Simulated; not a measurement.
A made-up structure of C2H4NSi (charge +1), singlet:

```
8
angstrom
C -0.4247 2.0031 -1.1361
Si -0.6509 0.3370 -1.1635
N 0.1841 -0.2652 0.3588
C 0.2519 -1.4816 0.7402
H -0.5546 2.9918 -1.5601
H -1.3705 -0.7034 -1.8087
H 0.7693 -1.7432 1.6593
H -0.2107 -2.2638 0.1433
```

It is relaxed with PBE-D4/def2-SVP and then PBE0-D4/def2-TZVP. Atoms count as bonded within 1.22 times the sum of their covalent radii (H–H: 0.88 Å). The end point is not checked to be a true minimum.

Question: Does its bonding change? (A judgement: the text doesn't fix the answer.)

Answer: Computed: Yes. Formed: C1–N3; broken: none.

Where it ends: The first stage lowers the energy by 3.12 eV in 30 steps. It ends as C₂H₄NSi ([CH2][N]1[CH][SiH]1), total charge +1:
```csv
atom,x (Å),y (Å),z (Å)
C1,-0.2720,1.0832,-0.6672
Si2,-1.1282,0.1102,-1.7202
N3,-0.2215,-0.2992,-0.2644
C4,0.3084,-0.9594,0.6859
H5,0.1800,1.9412,-0.1928
H6,-1.9321,-0.5234,-2.7750
H7,0.8938,-0.4463,1.4415
H8,0.1653,-2.0316,0.7253
```

Labels in which every atom is bracketed show which atoms are joined, not bond orders.

For scale, one of the runs: PBE0-D4/def2-TZVP relaxation, 154 basis functions, launched by `dft run in.yaml --threads 2 --pin off --events-out ev --progress --plain --max-ram 4352MiB`. The run took about 49 s on 2 CPU threads of an Arm Neoverse V1 (shared host).
